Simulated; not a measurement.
Species: At10+. Configuration: [Xe] 4f14 5d(3/2: 4, 5/2: 3) (the NIST ground configuration).

Method: Dirac Kohn-Sham, relativistic LDA (MacDonald-Vosko exchange, VWN5 correlation), spin-unpolarised, spherical densities, finite nucleus; Fermi nuclear charge, rms radius 5.5391 fm; computed with a radial shooting solver on a logarithmic mesh with Libxc functionals.

Energy parts (eV):
total: -621211.71
kinetic: 729281.48
electron-nucleus: -1566713.45
Hartree: 225654.61
exchange-correlation: -9434.34

Orbitals (lengths in bohr, moments of r in powers of bohr; <r^-3> diverges for s and p1/2):
orbital	occ.	eigenvalue (eV)	<1/r>	<r^-3>
1s1/2	2	-95117.19	106.6	-
2s1/2	2	-17378.87	26.54	-
2p1/2	2	-16738.36	26.49	-
2p3/2	4	-14176.24	20.74	26310
3s1/2	2	-4361.696	9.727	-
3p1/2	2	-4067.878	9.643	-
3p3/2	4	-3489.491	8.129	6311
3d3/2	4	-3005.865	8.038	1117
3d5/2	6	-2883.426	7.708	897.4
4s1/2	2	-1145.944	4.153	-
4p1/2	2	-1016.276	4.047	-
4p3/2	4	-871.2695	3.521	1591
4d3/2	4	-659.4033	3.335	258.6
4d5/2	6	-632.1620	3.219	202.8
4f5/2	6	-354.5996	2.915	46.84
4f7/2	8	-348.0581	2.871	44.25
5s1/2	2	-336.6554	1.798	-
5p1/2	2	-289.1087	1.691	-
5p3/2	4	-257.5219	1.507	347.3
5d3/2	4	-186.8758	1.301	45.94
5d5/2	3	-182.0908	1.264	35.96

The highest occupied level is 5d5/2 at -182.09 eV. For comparison, the ionisation energy in NIST's Atomic Spectra Database is 192 eV (theoretical). In exact Kohn-Sham theory the highest level is minus the ionisation energy, but local and semilocal functionals leave it too shallow, through self-interaction and a potential that decays too fast; potentials with the right tail come closer. The electron density at the nucleus is 3.446e+06 e/bohr^3. Summed over all electrons, <r^2> = 21.36 bohr^2, which gives a Langevin (diamagnetic) susceptibility term of -16.9 x 10^-6 cm^3/mol.

Beside tabulated values, note that spin-unpolarised runs miss the spin-polarisation part of the exchange energy of open shells.

Run time: the run behind this took 0.11 s on one thread (processor not recorded).
